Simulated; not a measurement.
No93+, 9 electrons, occupied as [He] 2s2 2p5 (the NIST ground configuration).

Calculated with a radial shooting solver on a logarithmic mesh with Libxc functionals: non-relativistic Kohn-Sham, TPSS, spin-polarised, spherical densities, point nucleus; open shells are filled with parallel spins first (spin-orbit coupling, left out, can overturn this in heavy ions); meta-GGA in the generalised Kohn-Sham scheme; relativity is left out, which matters for an element this heavy.

Energy parts (eV):
part                       energy
total                  -511329.62
kinetic                 511319.18
electron-nucleus      -1041837.88
Hartree                  23453.33
exchange-correlation     -4264.26

Orbitals (lengths in bohr, moments of r in powers of bohr; r(max) is where P^2 peaks):
orbital  occ.  eigenvalue (eV)    r(max)       <r^4>
1s up       1        -134946.9  0.009836   2.148e-07
1s down     1        -134926.1  0.009836   2.146e-07
2s up       1        -31681.07   0.05253  0.00003029
2s down     1        -31649.22   0.05255  0.00003035
2p up       3        -31221.99   0.04053  0.00001843
2p down     2        -31183.03   0.04055  0.00001848

The highest occupied level is 2p down at -31183 eV. Summed over all electrons, <r^2> = 0.02481 bohr^2, which gives a Langevin (diamagnetic) susceptibility term of -0.0197 x 10^-6 cm^3/mol. Virial ratio -V/T = 2.00002.

Run time: the calculation behind this took 0.07 s (wall time) on one thread (processor not recorded).
